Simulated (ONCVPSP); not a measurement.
**Cutoff test, nitrogen (N), ONCV**

ONCVPSP 4.0.1 input, shortened (lines: element, Z, core and valence counts, functional; n l f; lmax; l rc ep ncon nbas qcut; lloc lpopt rc5 dvloc0; l nproj debl; icmod fcfact rcfact), PBE, scalar-relativistic:

```
  N 7.00    1    2        4      upf
    1    0    2.00
    2    0    1.75
    2    1    3.25
    2
    0    0.85    0.00    5    9    7.90
    1    1.90    0.00    4    9    8.60
    2    1.95    0.09    4    7    4.60
    4    1    0.85    2.00
    0    2    1.50
    1    2    3.20
    2    2    3.90
    3    2.25    1.45
```

**Question.** For each optimised wave give the share of its norm inside rc, the residual kinetic energy above qcut (Ha) and the cutoffs (Ha) for errors of 10, 1, 0.1 and 0.01 mHa per electron.

**Answer.**

| wave | norm inside rc | residual KE | 10 mHa | 1 mHa | 0.1 mHa | 0.01 mHa |
| --- | --- | --- | --- | --- | --- | --- |
| 2s | 0.216 | 5.9e-04 | 19.7 | 29.1 | 60.5 | 185.8 |
| s projector 2 | 0.075 | 1.1e-03 | 16.6 | 37.0 | 310.5 | 397.0 |
| 2p | 0.755 | 8.2e-09 | 15.6 | 21.0 | 25.4 | 28.9 |
| p projector 2 | 0.161 | 4.4e-07 | 18.8 | 24.7 | 29.1 | 32.8 |
| d projector 1 | 0.001 | 5.9e-07 | 0.2 | 0.6 | 2.4 | 6.0 |
| d projector 2 | 0.193 | 2.1e-02 | 12.7 | 30.7 | 56.1 | 63.4 |

The occupied waves need 29 Ha and 60 Ha for 1 and 0.1 mHa. Rows with under 1 % of the norm inside rc give no meaningful cutoff. 1 of 4 tests not solved or not reliable.

Timing: the ONCVPSP run behind this took 2.5 s of wall time on one thread (processor not recorded).
